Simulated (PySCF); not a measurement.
Ligand exchange on a metal centre used in film growth or etching (Ti F-CH3). Isolated molecules, 0 K electronic values unless said otherwise. One relaxed conformer stands for each flexible species; it need not be the lowest.

The HOMO from two functionals at the same geometries (BP86-D3(BJ)/def2-SVP), both in PySCF: PBE-D3(BJ)/def2-TZVP and TPSSh-D3(BJ)/def2-TZVP. 

```
species                                    PBE-D3(BJ)/def2-TZVP (eV)  TPSSh-D3(BJ)/def2-TZVP (eV)
-----------------------------------------  -------------------------  ---------------------------
0 of 4 F replaced by CH3                                      -10.43                       -11.38
1 of 4 F replaced by CH3 ([Ti(F)3(CH3)])                       -7.36                        -8.04
2 of 4 F replaced by CH3 ([Ti(F)2(CH3)2])                      -6.85                        -7.54
3 of 4 F replaced by CH3 ([Ti(F)(CH3)3])                       -6.47                        -7.13
4 of 4 F replaced by CH3 ([Ti(CH3)4])                          -6.14                        -6.78
```

Over these rows, drawn at random from the members with no instability flagged (it was tested for open shells, ions and some series alone), PBE minus TPSSh-D3(BJ): mean +0.72 eV, from +0.64 eV to +0.95 eV.
